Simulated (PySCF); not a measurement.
Several orderings of computed values.

Species are written as SMILES; each is one conformer at its optimised geometry, gas phase, non-relativistic unless stated; the electronic structure was computed with PySCF and density fitting.

Dipoles, sizes and rotational constants follow the conformer. The torsions of the flexible species, by atom-mapped SMILES:
- `[CH3:1][CH2:2][C@H:3]([CH3:4])[n:5]1[cH:6][c:7]([CH3:8])[n:9][n:10]1`: C1–C2–C3–C4 -178°, C2–C3–N5–C6 61°
- `[CH2:1]=[C:2]=[C:3]([C:4]#[C:5][CH3:6])[C:7](=[O:8])[SiH2:9][OH:10]`: C2–C3–C7–O8 -4°, C3–C7–Si9–O10 -179°, H–O10–Si9–C7 -1°
- `[CH3:1]/[CH:2]=[CH:3]/[Si@@H:4]([NH:5][CH3:6])[NH:7][CH:8]=[O:9]`: C2–C3–Si4–N5 43°, C3–Si4–N5–C6 -175°, C3–Si4–N7–C8 65°, Si4–N7–C8–O9 2°
- `[O:1]=[S:2](=[O:3])([N-:4][S:5](=[O:6])(=[O:7])[CH:8]([F:9])[F:10])[CH:11]([F:12])[F:13]`: O1–S2–N4–S5 -172°, S2–N4–S5–O6 -172°, N4–S5–C8–F9 172°, O1–S2–C11–F12 -62°
- `[SH:1][SiH2:2][SiH2:3][c:4]1[cH:5][cH:6][cH:7][cH:8][n:9]1`: S1–Si2–Si3–C4 42°, Si2–Si3–C4–C5 142°, H–S1–Si2–Si3 -22°
- `[CH3:1]/[CH:2]=[CH:3]/[CH:4]=[CH:5]\[O:6][C:7]([CH3:8])=[O:9]`: C2–C3–C4–C5 180°, C4–C5–O6–C7 180°, C5–O6–C7–C8 180°
- `[CH3:1][c:2]1[n:3][n:4]([CH:5]([CH3:6])[CH3:7])[n:8][c:9]1[CH3:10]`: N3–N4–C5–C6 119°
- `[CH3:1]/[C:2](=[CH:3]/[CH2:4][Cl:5])[CH2:6][Cl:7]`: C2–C3–C4–Cl5 80°, C1–C2–C6–Cl7 -96°
- `[CH3:1][CH:2]([CH3:3])[CH2:4][CH2:5][C:6](=[O:7])[Cl:8]`: C1–C2–C4–C5 64°, C2–C4–C5–C6 174°, C4–C5–C6–O7 4°

The conformers of `CC[C@@H]1COC[C@@H]1Cl` aren't listed.

Question: Rank by smallest rotational constant, lowest first (GFN2-xTB).
A. `O=C(C(C#CC)=C=C)[SiH2]O`
B. `CC[C@H](C)n1cc(C)nn1`
C. `CC1=COC=C(C)C1`
D. `C/C=C/[Si@@H](NC)NC=O`
E. `O=S(=O)([N-]S(=O)(=O)C(F)F)C(F)F`

Answer: E (0.406 GHz), A (0.504 GHz), D (0.608 GHz), B (0.802 GHz), C (1.189 GHz).

Q: Give the two extremes of that set in cm⁻¹.

A: `O=S(=O)([N-]S(=O)(=O)C(F)F)C(F)F`: 0.0135 cm⁻¹; `CC1=COC=C(C)C1`: 0.0397 cm⁻¹.

Question: Rank by HOMO–LUMO gap, highest first (PBE0/pcSseg-1 at GFN2-xTB geometries).
A. `CC1=NN(C(C)C)N=C1C`
B. `S[SiH2][SiH2]c1ccccn1`
C. `C(=C\C=C/OC(C)=O)/C`
D. `CC1=COC=C(C)C1`
E. `CC[C@@H]1COC[C@@H]1Cl`
F. `C=C=C(C#CC)C(=O)[SiH2]O`
G. `C(C)[C@H](C)n1cc(nn1)C`
H. `C[C@@H]1[SiH2]C(=O)[C@H]1C#CC=O`

Answer: E (8.26 eV), G (7.35 eV), A (7.24 eV), D (6.33 eV), C (5.52 eV), B (5.31 eV), H (5.08 eV), F (4.93 eV).

Question: Rank by dipole moment, lowest first (PBE0/pcSseg-1 at GFN2-xTB geometries).
A. `CC1=COC=C(C)C1`
B. `Cc1nn(C(C)C)nc1C`
C. `C/C=C/C=C\OC(C)=O`
D. `C/C(=C/CCl)CCl`
E. `CC[C@H](C)n1cc(C)nn1`
F. `S[SiH2][SiH2]c1ccccn1`
G. `C/C=C/[Si@@H](NC)NC=O`

Answer: B (0.22 D), A (1.24 D), D (1.93 D), C (2.40 D), G (4.10 D), E (4.48 D), F (4.83 D).

Q: By how much do the two ends of that ranking differ?

A: By 4.61 D, between `S[SiH2][SiH2]c1ccccn1` and `Cc1nn(C(C)C)nc1C`.

Question: Rank by HOMO energy, highest first (PBE0/pcSseg-1 at GFN2-xTB geometries).
A. `CC(C)CCC(=O)Cl`
B. `Cl[C@@H]1[C@H](CC)COC1`
C. `CC1=COC=C(C)C1`
D. `C/C=C/[Si@@H](NC)NC=O`
E. `C/C=C/C=C\OC(C)=O`
F. `C=C=C(C#CC)C(=O)[SiH2]O`
G. `S[SiH2][SiH2]c1ccccn1`

Answer: C (-5.84 eV), E (-6.31 eV), G (-6.74 eV), D (-6.85 eV), F (-7.07 eV), B (-7.43 eV), A (-8.53 eV).

Cost: 12 timed runs behind this (PBE0/pcSseg-1 NMR shielding; inputs of 15 to 23 atoms) took 27 s to 3.1 min of wall time each (median 54 s), on one thread of various Arm Neoverse and Intel Xeon processors (where recorded). Some hosts were shared, so the times are rough.
